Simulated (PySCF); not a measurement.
## One change at a time: excitation energies

Method used: TDDFT wB97X-D/def2-SVPD, vertical, gas phase, core orbitals frozen in the response (PySCF). Geometries: GFN2-xTB; one conformer of each isolated species. Triplets are in the Tamm–Dancoff approximation.

Parent: `O=C=C(C=O)C[SiH3]`, with lowest singlet excitation energy 3.63 eV, HOMO energy -9.14 eV, LUMO energy -0.01 eV, mean static polarisability 81.4 au. Its spectrum: 3.63 eV (f 0.001); 4.50 eV (f 0.001); 5.21 eV (f 0.045); 6.12 eV (f 0.223); 6.55 eV (f 0.002).

Shifts from the parent:

```json
{"change": "H on C replaced by CH2F", "SMILES": "O=C=C(C=O)[C@H]([SiH3])CF", "Δ S1 (eV)": "+0.11", "Δ HOMO (eV)": "-0.05", "Δ LUMO (eV)": "+0.06", "Δ α (au)": "+11.0"}
{"change": "H on C replaced by ethynyl", "SMILES": "C#C[C@@H]([SiH3])C(=C=O)C=O", "Δ S1 (eV)": "+0.01", "Δ HOMO (eV)": "0.00", "Δ LUMO (eV)": "-0.13", "Δ α (au)": "+19.4"}
```

(1) Predict the same shifts for this change: H on C replaced by N=CH2 (`C=N[C@H]([SiH3])C(=C=O)C=O`).

Answers

(1) Δ lowest singlet excitation energy +0.07 eV, Δ HOMO energy +0.18 eV, Δ LUMO energy +0.15 eV, Δ mean static polarisability +19.6 au. Spectrum: 335 nm (f 0.001); 276 nm (f 0.001); 248 nm (f 0.002); 239 nm (f 0.039); 223 nm (f 0.033). All changes raise S1, and it rises most with H on C replaced by CH2F (+0.11 eV). S1 is simply the lowest singlet of each species and needn't be the same kind of state throughout.

Lowest levels of each derivative:
- `O=C=C(C=O)[C@H]([SiH3])CF`: 3.75 eV (f 0.001); 4.57 eV (f 0.001); 5.27 eV (f 0.049)
- `C=N[C@H]([SiH3])C(=C=O)C=O`: 3.70 eV (f 0.001); 4.49 eV (f 0.001); 5.00 eV (f 0.002)
- `C#C[C@@H]([SiH3])C(=C=O)C=O`: 3.64 eV (f 0.001); 4.52 eV (f 0.001); 5.16 eV (f 0.027)

Cost: 4 timed runs behind this (TDDFT wB97X-D/def2-SVPD; inputs of 13 to 16 atoms) needed 42 to 79 s of wall time each, on one thread of Arm Neoverse V2 or Intel Xeon Platinum 8259CL. The hosts were shared with other jobs.
